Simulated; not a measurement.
Basis sets compared for cyclo-(Me2SnCH2)2 (C6H16Sn2). Total charge 0; singlet. Geometry PBE-D4/def2-SVP. The program on 2 threads of AMD EPYC 7R13 on a shared host and a share (18 GiB) of an NVIDIA H100 80GB HBM3; times are rough, and most runs start from earlier orbitals.

```csv
atom,x (Å),y (Å),z (Å)
Sn1,-0.8398,-0.1691,1.3208
C2,-0.9016,-1.9964,2.5066
C3,-2.0868,1.3906,2.1932
C4,1.2052,0.4977,0.8306
Sn5,0.8400,0.1704,-1.3203
C6,2.0814,-1.3936,-2.1929
C7,0.9074,1.9969,-2.5070
C8,-1.2055,-0.4945,-0.8302
H9,-0.5246,-1.8007,3.5298
H10,-0.2667,-2.7704,2.0329
H11,-1.9403,-2.3757,2.5724
H12,-3.1486,1.0748,2.1936
H13,-1.9901,2.3211,1.6003
H14,-1.7719,1.5953,3.2353
H15,1.4132,1.5535,1.0980
H16,2.0038,-0.1426,1.2566
H17,2.0396,-2.3008,-1.5589
H18,1.7173,-1.6486,-3.2076
H19,3.1334,-1.0535,-2.2631
H20,1.9425,2.3896,-2.5456
H21,0.5602,1.7956,-3.5396
H22,0.2503,2.7629,-2.0509
H23,-2.0035,0.1473,-1.2553
H24,-1.4148,-1.5497,-1.0988
```

In the def2 sets Sn takes a core potential; there is no spin–orbit coupling.

Binding counts from free atoms (Sn triplet, C triplet, H doublet) in the same basis, without a counterpoise term.

| level | functions | energy (Eh) | HOMO (eV) | LUMO (eV) | binding per atom (eV) | wall time |
| --- | --- | --- | --- | --- | --- | --- |
| PBE-D4/def2-SVP | 216 | -666.3185 | -5.40 | -0.24 | 3.79 | 6.5 s |
| PBE0-D4/def2-SVP | 216 | -666.3916 | -6.48 | 0.62 | 3.76 | 6 s |

Q: Estimate the rows for PBE-D4/def2-TZVP, PBE0-D4/def2-TZVP.

A: 
```csv
level,functions,energy (Eh),HOMO (eV),LUMO (eV),binding per atom (eV),wall time
PBE-D4/def2-TZVP,382,-666.6105,-5.50,-0.66,3.79,8.5 s
PBE0-D4/def2-TZVP,382,-666.6729,-6.52,0.15,3.75,12 s
```
